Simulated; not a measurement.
Values are calculated unless marked as measured or tabulated.
Fractional charge and spin in the 6p shell of einsteinium: the spin-up occupation runs from 2 to 3 and the spin-down occupation from 2 to 3; the fullest corner is Es, [Hg] 5f(up 5.5, down 5.5) 7s2 6p(up 3, down 3). Code: a radial shooting solver on a logarithmic mesh with Libxc functionals. Model: scalar-relativistic Kohn-Sham, PBE, spin-polarised, spherical densities, finite nucleus; Fermi nuclear charge, rms radius of each element as measured or else 0.836 A^(1/3) + 0.57 fm. Energy (eV) minus the two flat planes that join the four corners (they meet along the diagonal where the two added fractions sum to one electron); zero is where a piecewise linear energy would lie.

\begin{tabular}{lrrrrr}
down \ up & 2 & 2.25 & 2.5 & 2.75 & 3 \\ \hline
2 & 0.000 & -1.059 & -1.403 & -1.046 & 0.000 \\
2.25 & -1.059 & -1.356 & -0.954 & 0.135 & -0.952 \\
2.5 & -1.403 & -0.954 & 0.181 & -0.863 & -1.255 \\
2.75 & -1.046 & 0.135 & -0.863 & -1.211 & -0.929 \\
3 & 0.000 & -0.952 & -1.255 & -0.929 & 0.000 \\
\end{tabular}

Corners above the fullest one (they belong to Es+ and the next ion): (up 3, down 2) 29.387 eV, (up 2, down 3) 29.387 eV, (up 2, down 2) 70.162 eV. With half an added electron in each spin the energy lies 0.181 eV from the planes, and with half an added electron in spin up alone -1.403 eV. The planes are only a guide here: the flat-plane condition holds for ground states with one frontier orbital, while this shell lies below other occupied shells, so the corners above the fullest one are inner-hole states and not the ground states of those ions.

Run times: 15 timed runs behind this took 0.34 to 0.36 s of wall time each (median 0.35 s), on one thread (processor not recorded).
